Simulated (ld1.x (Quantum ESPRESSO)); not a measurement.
## PBE TM dataset for plutonium (Pu), scalar-relativistic all-electron reference.

Input for ld1.x (Quantum ESPRESSO) 7.5:

```
&input
   title='Pu', zed=94., rel=1, dft='PBE', iswitch=3,
   config='[Rn] 5f6 6d0 7s0.5 7p0',
   nld=4, rlderiv=2.65, eminld=-6.0, emaxld=5.0, deld=0.02
 /
 &inputp
   pseudotype=2, tm=.true., lloc=0,
   nlcc=.true., new_core_ps=.true., rcore=1.15,
   file_pseudopw='Pu.UPF', file_wfcaegen='ae.wfc', file_wfcncgen='nc.wfc', file_beta='beta', file_chi='chi'
 /
4
6P  2  1   6.00   0.00  2.45  2.45  0.0
6D  3  2   0.00   0.00  2.35  2.35  0.0
5F  4  3   6.00   0.00  1.15  1.15  0.0
6S  1  0   2.00   0.00  1.90  1.90  0.0
 &test
   configts(1)='5f6 6s2 6p6 6d0 7s0.5 7p0'
 /
```

Command:

```bash
ld1.x < Pu.in > Pu.out
```

The program printed (shortened: banner, matrices, multipoles, cross overlaps and the repeated all-electron block are left out):

```
Program LD1 v.7.5
     --------------------------- All-electron run ----------------------------

     Pu
     scalar relativistic calculation

     atomic number is 94.00
     dft =PBE   lsd =0 sic =0 latt =0  beta=0.20 tr2=1.0E-14
     Exchange-correlation= PBE
                           (   1   4   3   4   0   0   0)
     mesh =1293 r(mesh) = 100.15362 a.u. xmin = -7.00 dx = 0.01250
     1 Ry =  13.60569312 eV, c = 137.03599908

     n l     nl                  e(Ry)          e(Ha)          e(eV)
     1 0     1S 1( 2.00)     -8997.7050     -4498.8525   -122420.0124
     2 0     2S 1( 2.00)     -1696.6994      -848.3497    -23084.7707
     2 1     2P 1( 6.00)     -1397.4824      -698.7412    -19013.7171
     3 0     3S 1( 2.00)      -431.7860      -215.8930     -5874.7481
     3 1     3P 1( 6.00)      -349.2244      -174.6122     -4751.4395
     4 0     4S 1( 2.00)      -111.8450       -55.9225     -1521.7282
     4 1     4P 1( 6.00)       -84.9207       -42.4604     -1155.4052
     3 2     3D 1(10.00)      -280.3135      -140.1568     -3813.8596
     5 0     5S 1( 2.00)       -25.4955       -12.7477      -346.8838
     5 1     5P 1( 6.00)       -17.0913        -8.5457      -232.5392
     4 2     4D 1(10.00)       -58.7513       -29.3756      -799.3515
     6 0     6S 1( 2.00)        -4.3150        -2.1575       -58.7092
     5 2     5D 1(10.00)        -8.4916        -4.2458      -115.5336
     4 3     4F 1(14.00)       -31.3101       -15.6551      -425.9961
     6 1     6P 1( 6.00)        -2.3568        -1.1784       -32.0656
     5 3     5F 1( 6.00)        -0.8494        -0.4247       -11.5569
     6 2     6D 1( 0.00)        -0.7266        -0.3633        -9.8863
     7 0     7S 1( 0.50)        -0.8604        -0.4302       -11.7064
     7 1     7P 1( 0.00)        -0.5427        -0.2713        -7.3833

     final scf error:  7.7E-15 reached in  35 iterations

     Etot =  -59141.262194 Ry,  -29570.631097 Ha, -804657.864312 eV

     Ekin =   70327.531780 Ry,   35163.765890 Ha,  956854.815492 eV
     Encl = -150370.656701 Ry,  -75185.328351 Ha,-2045897.009779 eV
     Eh   =   21883.181040 Ry,   10941.590520 Ha,  297735.845791 eV
     Exc  =    -981.318313 Ry,    -490.659156 Ha,  -13351.515816 eV

     normalization and overlap integrals

     s(1S/1S) =  1.000000  <r> =   0.0132  <r2> =    0.0002  r(max) =   0.0078
     s(2S/2S) =  1.000000  <r> =   0.0554  <r2> =    0.0037  r(max) =   0.0465
     s(2P/2P) =  1.000000  <r> =   0.0520  <r2> =    0.0033  r(max) =   0.0400
     s(3S/3S) =  1.000000  <r> =   0.1430  <r2> =    0.0235  r(max) =   0.1329
     s(3P/3P) =  1.000000  <r> =   0.1479  <r2> =    0.0254  r(max) =   0.1362
     s(4S/4S) =  1.000000  <r> =   0.3091  <r2> =    0.1078  r(max) =   0.2957
     s(4P/4P) =  1.000000  <r> =   0.3340  <r2> =    0.1266  r(max) =   0.3148
     s(3D/3D) =  1.000000  <r> =   0.1347  <r2> =    0.0212  r(max) =   0.1115
     s(5S/5S) =  1.000000  <r> =   0.6390  <r2> =    0.4562  r(max) =   0.6106
     s(5P/5P) =  1.000000  <r> =   0.7210  <r2> =    0.5833  r(max) =   0.6748
     s(4D/4D) =  1.000000  <r> =   0.3462  <r2> =    0.1378  r(max) =   0.3188
     s(6S/6S) =  1.000000  <r> =   1.4165  <r2> =    2.2424  r(max) =   1.2927
     s(5D/5D) =  1.000000  <r> =   0.8435  <r2> =    0.8082  r(max) =   0.7647
     s(4F/4F) =  1.000000  <r> =   0.3404  <r2> =    0.1354  r(max) =   0.2744
     s(6P/6P) =  1.000000  <r> =   1.7686  <r2> =    3.5225  r(max) =   1.5593
     s(5F/5F) =  1.000000  <r> =   1.3976  <r2> =    2.4625  r(max) =   0.9942
     s(6D/6D) =  1.000000  <r> =   2.9224  <r2> =    9.9318  r(max) =   2.3261
     s(7S/7S) =  1.000000  <r> =   3.6330  <r2> =   14.7463  r(max) =   3.2194
     s(7P/7P) =  1.000000  <r> =   4.8079  <r2> =   25.7823  r(max) =   4.2918

     ------------------------ End of All-electron run ------------------------

     --------------------- Generating NC pseudopotential ---------------------

      Generating local pot.: lloc=0, matching radius rcloc =   1.9000

      Computing core charge for nlcc:

       r > 1.16 : true rho core
      Core charge pseudized with two Bessel functions
      Integrated core pseudo-charge :  25.66

      Wfc   6P  rcut= 2.476  Using Troullier-Martins method

      Wfc   6D  rcut= 2.355  Using Troullier-Martins method

      Wfc   5F  rcut= 1.141  Using Troullier-Martins method

     ------------------- End of pseudopotential generation -------------------

     Computing logarithmic derivative in   2.65243
     Computing logarithmic derivative in   2.65243
     Computing the partial wave expansion
       no projector for channel:   0
     R is outside the sphere for l=    1 j= 0.00
     R is outside the sphere for l=    2 j= 0.00
     R is outside the sphere for l=    3 j= 0.00

     ---------------------- Testing the pseudopotential ----------------------

     Pu
     scalar relativistic calculation

     atomic number is 94.00   valence charge is 16.00
     dft =PBE   lsd =0 sic =0 latt =0  beta=0.20 tr2=1.0E-14
     mesh =1293 r(mesh) = 100.15362 xmin = -7.00 dx = 0.01250

     n l     nl             e AE (Ry)        e PS (Ry)    De AE-PS (Ry)
     4 3     5F   1( 6.00)       -0.84942       -0.84926       -0.00015
     1 0     6S   1( 2.00)       -4.31505       -4.31505        0.00001
     2 1     6P   1( 6.00)       -2.35678       -2.35678        0.00000
     3 2     6D   1( 0.00)       -0.72663       -0.72663       -0.00000
     2 0     7S   1( 0.50)       -0.86041       -0.89494        0.03454  !
     3 1     7P   1( 0.00)       -0.54266       -0.54859        0.00593  !

     eps = 9.5E-16  iter = 15

     Etot =  -59141.262194 Ry,  -29570.631097 Ha, -804657.864312 eV
     Etotps =  -214.942664 Ry,    -107.471332 Ha,   -2924.443920 eV

     Ekin =      89.312488 Ry,      44.656244 Ha,    1215.158299 eV
     Encl =    -280.974729 Ry,    -140.487365 Ha,   -3822.855938 eV
     Ehrt =     118.231128 Ry,      59.115564 Ha,    1608.616441 eV
     Ecxc =     -94.100416 Ry,     -47.050208 Ha,   -1280.301385 eV
     (Ecc =     -71.404741 Ry,     -35.702371 Ha,    -971.510999 eV)
     Epseu=     -47.411134 Ry,     -23.705567 Ha,    -645.061337 eV

     ---------------------- End of pseudopotential test ----------------------
```

The potential misses its own reference levels by up to 0.5 eV. ld1.x takes every shell without a wave as core, so the model core holds the 7s electrons as well and exchange and correlation see them twice. This cancels in the reference configuration, but the file is broken for other ones, and its errors say nothing about a proper core correction.

Generation and configuration tests took about 2.2 s on one core of a shared server CPU.

Transferability test of the new file with ld1.x, input:

```
&input
   title='Pu', zed=94., rel=1, dft='PBE', iswitch=2,
   config='[Rn] 5f6 6d0 7s0.5 7p0'
 /
 &test
   file_pseudo='Pu.UPF', nconf=8,
   configts(1)='5f6 6s2 6p6 6d0 7s0.5 7p0',
   configts(2)='5f6 6s2 6p6 6d0 7s2 7p0',
   configts(3)='5f6 6s2 6p6 6d0 7s1 7p0',
   configts(4)='5f6 6s2 6p6 6d0 7s0 7p0',
   configts(5)='5f5 6s2 6p6 6d1 7s1 7p0',
   configts(6)='5f4 6s2 6p6 6d0 7s0 7p0',
   configts(7)='5f6 6s2 6p6 6d0 7s0 7p2',
   configts(8)='5f6 6s2 6p6 6d0 7s0 7p1'
 /
```

```bash
ld1.x < Pu.test.in > Pu.test.out
```

Pseudopotential blocks of its output, shortened (energy terms left out):

```
     ---------------------- Testing the pseudopotential ----------------------

     n l     nl             e AE (Ry)        e PS (Ry)    De AE-PS (Ry)
     4 3     5F   1( 6.00)       -0.84942       -0.84926       -0.00015
     1 0     6S   1( 2.00)       -4.31505       -4.31505        0.00001
     2 1     6P   1( 6.00)       -2.35678       -2.35678        0.00000
     3 2     6D   1( 0.00)       -0.72663       -0.72663       -0.00000
     2 0     7S   1( 0.50)       -0.86041       -0.89494        0.03454  !
     3 1     7P   1( 0.00)       -0.54266       -0.54859        0.00593  !

     eps = 3.7E-15  iter = 14

     Etot =  -59141.262194 Ry,  -29570.631097 Ha, -804657.864312 eV
     Etotps =  -214.942666 Ry,    -107.471333 Ha,   -2924.443948 eV

     ---------------------- End of pseudopotential test ----------------------

          ---------------------- Testing the pseudopotential ----------------------

     n l     nl             e AE (Ry)        e PS (Ry)    De AE-PS (Ry)
     4 3     5F   1( 6.00)       -0.14494       -0.11742       -0.02752  !
     1 0     6S   1( 2.00)       -3.60249       -3.57540       -0.02709  !
     2 1     6P   1( 6.00)       -1.64495       -1.61991       -0.02504  !
     3 2     6D   1( 0.00)       -0.09671       -0.07734       -0.01937  !
     2 0     7S   1( 2.00)       -0.28310       -0.28733        0.00423
     3 1     7P   1( 0.00)       -0.07073       -0.05816       -0.01257  !

     eps = 7.2E-15  iter = 17

     Etot =  -59142.105551 Ry,  -29571.052776 Ha, -804669.338779 eV
     Etotps =  -215.814950 Ry,    -107.907475 Ha,   -2936.311980 eV
     dEtot_ae =      -0.843358 Ry
     dEtot_ps =      -0.872284 Ry,   Delta E=       0.028926 Ry

     ---------------------- End of pseudopotential test ----------------------

          ---------------------- Testing the pseudopotential ----------------------

     n l     nl             e AE (Ry)        e PS (Ry)    De AE-PS (Ry)
     4 3     5F   1( 6.00)       -0.59616       -0.58559       -0.01056  !
     1 0     6S   1( 2.00)       -4.05861       -4.04845       -0.01016  !
     2 1     6P   1( 6.00)       -2.10159       -2.09234       -0.00924  !
     3 2     6D   1( 0.00)       -0.50007       -0.49290       -0.00717  !
     2 0     7S   1( 1.00)       -0.65609       -0.67994        0.02385  !
     3 1     7P   1( 0.00)       -0.37251       -0.37059       -0.00192

     eps = 1.9E-15  iter = 16

     Etot =  -59141.640527 Ry,  -29570.820263 Ha, -804663.011794 eV
     Etotps =  -215.335908 Ry,    -107.667954 Ha,   -2929.794280 eV
     dEtot_ae =      -0.378333 Ry
     dEtot_ps =      -0.393242 Ry,   Delta E=       0.014909 Ry

     ---------------------- End of pseudopotential test ----------------------

          ---------------------- Testing the pseudopotential ----------------------

     n l     nl             e AE (Ry)        e PS (Ry)    De AE-PS (Ry)
     4 3     5F   1( 6.00)       -1.11818       -1.13006        0.01188  !
     1 0     6S   1( 2.00)       -4.58732       -4.59891        0.01160  !
     2 1     6P   1( 6.00)       -2.62665       -2.63695        0.01030  !
     3 2     6D   1( 0.00)       -0.96608       -0.97493        0.00884  !
     2 0     7S   1( 0.00)       -1.07276       -1.12164        0.04888  !
     3 1     7P   1( 0.00)       -0.71379       -0.73894        0.02515  !

     eps = 1.0E-14  iter = 11

     Etot =  -59140.779090 Ry,  -29570.389545 Ha, -804651.291353 eV
     Etotps =  -214.439029 Ry,    -107.219514 Ha,   -2917.591618 eV
     dEtot_ae =       0.483104 Ry
     dEtot_ps =       0.503637 Ry,   Delta E=      -0.020533 Ry

     ---------------------- End of pseudopotential test ----------------------

          ---------------------- Testing the pseudopotential ----------------------

     n l     nl             e AE (Ry)        e PS (Ry)    De AE-PS (Ry)
     4 3     5F   1( 5.00)       -0.83759       -0.82399       -0.01361  !
     1 0     6S   1( 2.00)       -4.28323       -4.26895       -0.01429  !
     2 1     6P   1( 6.00)       -2.27484       -2.26157       -0.01327  !
     3 2     6D   1( 1.00)       -0.57997       -0.56620       -0.01377  !
     2 0     7S   1( 1.00)       -0.70517       -0.73653        0.03137  !
     3 1     7P   1( 0.00)       -0.39785       -0.39681       -0.00104

     eps = 7.5E-15  iter = 11

     Etot =  -59141.462355 Ry,  -29570.731178 Ha, -804660.587653 eV
     Etotps =  -215.163104 Ry,    -107.581552 Ha,   -2927.443158 eV
     dEtot_ae =      -0.200162 Ry
     dEtot_ps =      -0.220438 Ry,   Delta E=       0.020276 Ry

     ---------------------- End of pseudopotential test ----------------------

          ---------------------- Testing the pseudopotential ----------------------

     n l     nl             e AE (Ry)        e PS (Ry)    De AE-PS (Ry)
     4 3     5F   1( 4.00)       -3.16808       -3.17609        0.00801  !
     1 0     6S   1( 2.00)       -6.58951       -6.59819        0.00867  !
     2 1     6P   1( 6.00)       -4.47114       -4.48249        0.01135  !
     3 2     6D   1( 0.00)       -2.46684       -2.46803        0.00119
     2 0     7S   1( 0.00)       -2.31204       -2.44058        0.12854  !
     3 1     7P   1( 0.00)       -1.75428       -1.82525        0.07097  !

     eps = 5.8E-15  iter = 11

     Etot =  -59136.566526 Ry,  -29568.283263 Ha, -804593.976498 eV
     Etotps =  -210.211408 Ry,    -105.105704 Ha,   -2860.071911 eV
     dEtot_ae =       4.695668 Ry
     dEtot_ps =       4.731257 Ry,   Delta E=      -0.035590 Ry

     ---------------------- End of pseudopotential test ----------------------

          ---------------------- Testing the pseudopotential ----------------------

     n l     nl             e AE (Ry)        e PS (Ry)    De AE-PS (Ry)
     4 3     5F   1( 6.00)       -0.35536       -0.35052       -0.00485
     1 0     6S   1( 2.00)       -3.82079       -3.81579       -0.00499
     2 1     6P   1( 6.00)       -1.86180       -1.85611       -0.00569  !
     3 2     6D   1( 0.00)       -0.25195       -0.24547       -0.00648  !
     2 0     7S   1( 0.00)       -0.40863       -0.43025        0.02162  !
     3 1     7P   1( 2.00)       -0.16430       -0.15661       -0.00769  !

     eps = 8.5E-15  iter = 21

     Etot =  -59141.648111 Ry,  -29570.824055 Ha, -804663.114984 eV
     Etotps =  -215.309844 Ry,    -107.654922 Ha,   -2929.439668 eV
     dEtot_ae =      -0.385917 Ry
     dEtot_ps =      -0.367179 Ry,   Delta E=      -0.018739 Ry

     ---------------------- End of pseudopotential test ----------------------

          ---------------------- Testing the pseudopotential ----------------------

     n l     nl             e AE (Ry)        e PS (Ry)    De AE-PS (Ry)
     4 3     5F   1( 6.00)       -0.70088       -0.70133        0.00045
     1 0     6S   1( 2.00)       -4.16733       -4.16767        0.00033
     2 1     6P   1( 6.00)       -2.20823       -2.20770       -0.00053
     3 2     6D   1( 0.00)       -0.58038       -0.57859       -0.00179
     2 0     7S   1( 0.00)       -0.72093       -0.75128        0.03035  !
     3 1     7P   1( 1.00)       -0.43077       -0.42970       -0.00107

     eps = 6.1E-16  iter = 15

     Etot =  -59141.353572 Ry,  -29570.676786 Ha, -804659.107583 eV
     Etotps =  -215.020341 Ry,    -107.510171 Ha,   -2925.500780 eV
     dEtot_ae =      -0.091379 Ry
     dEtot_ps =      -0.077676 Ry,   Delta E=      -0.013703 Ry

     ---------------------- End of pseudopotential test ----------------------
```
